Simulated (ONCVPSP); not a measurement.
# Pseudopotentials across the periodic table

Generated with ld1.x 7.5 (TM, RRKJ, ultrasoft, PAW), atompaw 4.2 or ONCVPSP 4.0.1. The cutoff is in Ry: for ld1.x and atompaw files where the sum of valence levels is converged to 10 mRy in a Bessel basis, for ONCV files where the hardest occupied wave has 1 mHa per electron of residual kinetic energy. The error is the largest all-electron minus pseudo excitation energy over each file’s own test configurations (ionisations up to +4, promotions, holes and added fractions of an electron), all of which were solved. The labels leave out finer settings (local radius, basis sizes, second energies), which also bear on the numbers. Spin-polarised tests are not counted. The rows are a selection from randomly drawn settings: files with unsolved tests, undetermined cutoffs or missed reference levels are left out.

A true bound ghost makes a file unfit for plane-wave use even where its test errors are small: the radial tests pick states by their node count and pass the ghost by.

| element | potential | cutoff (Ry) | largest error (meV) | bound ghosts |
| --- | --- | --- | --- | --- |
| O | ONCV, PBE, scalar-relativistic, rc 0.75/1.65 (sp), local s, core correction yes, reference 2s2 2p2, qcut 8.4/9.8, projectors 0/1 | 136 | +268 | none |
| O | ONCV, Wu-Cohen, scalar-relativistic, rc 0.80/1.15 (sp), local smoothed, core correction no, reference 2s2 2p3, qcut 7.6/12.1, projectors 2/2 | 225 | +147 | none |
| Mn | ONCV, PBEsol, scalar-relativistic, rc 1.45/1.15/2.00 (spd), local smoothed, core correction no, reference 3s2 3p6 3d5 4s1.5, qcut 8.4/14/9.2, projectors 2/1/1 | 61 | +4.1 | none |
| Co | ONCV, PBE, fully relativistic, rc 1.95/2.05/0.90 (spd), local smoothed, core correction yes, reference 3d7 4s1, qcut 3.1/3.7/16.6, projectors 2/2/1 | 214 | +65 | s, p3/2, p1/2 |
| Cu | ONCV, PBEsol, scalar-relativistic, rc 2.35/0.80/1.15 (spd), local smoothed, core correction yes, reference 3p6 3d10 4s0.5, qcut 2.4/11.6/12, projectors 1/2/2 | 128 | +18 | s |
| In | ONCV, PBEsol, fully relativistic, rc 1.25/1.40/1.20 (spd), local smoothed, core correction no, reference 4s2 4p6 4d10 5s1, qcut 8.6/12.2/9, projectors 2/2/2 | 96 | -0.8 | none |
| Cs | ONCV, PBE, scalar-relativistic, rc 2.80/3.35/3.00 (spd), local smoothed, core correction yes, reference 5s2 5p6 6s0.75 6p0.25, qcut 4.7/3.5/3.1, projectors 3/2/2 | 13 | -48 | none |
| Re | ONCV, BLYP, fully relativistic, rc 1.65/1.90/2.30 (spd), local smoothed, core correction yes, reference 5s2 5p6 5d5 6s2, qcut 5.9/6.6/6.3, projectors 2/2/2 | 35 | -14 | none |

Fill in the row for U: ONCV, PBE, scalar-relativistic, rc 2.80/2.80/4.00/1.65 (spdf), local smoothed, core correction yes, reference 5f3 6s2 6p6 6d1 7s1.5 7p0.5, qcut 3.6/6.1/3.7/11, projectors 2/2/3/2.

cutoff 86 Ry, largest error -81 meV, bound ghosts: none.

Fill in the row for Ni: ONCV, LDA (Perdew-Zunger), scalar-relativistic, rc 1.80/1.60/1.50 (spd), local smoothed, core correction yes, reference 3d8 4s2, qcut 3.1/6/10.9, projectors 2/2/2.

cutoff 93 Ry, largest error +96 meV, bound ghosts: p.

Timing: 10 timed runs behind this needed 1.4 to 7.8 s of wall time each (median 4.2 s), on one thread (processor not recorded).
